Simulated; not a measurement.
C2H9NSSi can be A, `C[Si](C)(N)S`, or B, `C[SiH](N)CS`.

Gas-phase electronic energies from the program, PBE0-D4/def2-TZVP geometries. CCSD(T)/CBS adds triple-zeta CCSD(T) − MP2 to the extrapolated MP2 energy (def2 sets, frozen cores). Functionals use def2-TZVPP. B3LYP here is the variant with VWN-RPA as its local correlation; programs differ in this. One conformer a species, not always the lowest.

Task: Which isomer does CCSD(T)/CBS put lower? Give the gap. (An estimate is asked.)

Result: The calculation gave: A, by 127.0 kJ/mol.

Task: Give E(B) − E(A) in kJ/mol with B3LYP-D4, PBE0-D4, ωB97M-V, r2SCAN-D4, PBE-D4, CCSD(T)/def2-TZVPP, MP2/def2-TZVPP. (Estimate.)

Result: The calculation gave: B3LYP-D4 125.2, PBE0-D4 126.8, ωB97M-V 126.3, r2SCAN-D4 130.5, PBE-D4 124.0, CCSD(T)/def2-TZVPP 125.5, MP2/def2-TZVPP 129.2. None reverses the order clearly.

Largest T1 diagnostic: 0.010.

Wall times of runs on species here: CCSD(T)/def2-TZVPP single point (2 runs), 3.2 to 15 min each. They ran on 4 threads of Arm Neoverse V1 or Intel Xeon 6975P-C. Shared hosts; development build.
